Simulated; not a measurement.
Species: the nobelium ion No82+. Configuration: [Ar] 3d2.

Calculated with a radial shooting solver on a logarithmic mesh with Libxc functionals: Dirac Kohn-Sham, LB94 model potential, spin-unpolarised, spherical densities, finite nucleus; open shells fill j = l - 1/2 first; Fermi nuclear charge, rms radius 5.9 fm (estimated from 0.836 A^(1/3) + 0.57 fm).

Energy parts (eV):
kinetic: 1065606.68
electron-nucleus: -1899343.82
Hartree: 72572.07
(The LB94 potential has no energy functional, so no total or exchange-correlation energy is given.)

Orbitals (lengths in bohr, moments of r in powers of bohr):
orbital  occ.  eigenvalue (eV)      <r^2>  small-component weight
1s1/2       2        -157353.8  0.0001923                1.63e-01
2s1/2       2        -36457.39   0.002745                3.97e-02
2p1/2       2        -35649.40   0.001833                4.00e-02
2p3/2       4        -29042.45   0.002947                3.23e-02
3s1/2       2        -14108.27    0.01658                1.51e-02
3p1/2       2        -13784.79    0.01451                1.51e-02
3p3/2       4        -12041.58    0.01937                1.29e-02
3d3/2       2        -11608.30    0.01391                1.27e-02
3d5/2       0        -11258.14    0.01514                1.22e-02

The highest occupied level is 3d3/2 at -11608.3 eV. For comparison, the ionisation energy in NIST's Atomic Spectra Database is 11630 eV (theoretical). In exact Kohn-Sham theory the highest level is minus the ionisation energy, but local and semilocal functionals leave it too shallow, through self-interaction and a potential that decays too fast; potentials with the right tail come closer. The density falls to 0.001 e/bohr^3 at r = 0.42 bohr. Summed over all electrons, <r^2> = 0.1888 bohr^2, which gives a Langevin (diamagnetic) susceptibility term of -0.15 x 10^-6 cm^3/mol.

Beside tabulated values, note that spin-unpolarised runs miss the spin-polarisation part of the exchange energy of open shells.

Run time: the calculation behind this needed 0.07 s of wall time on one thread (processor not recorded).
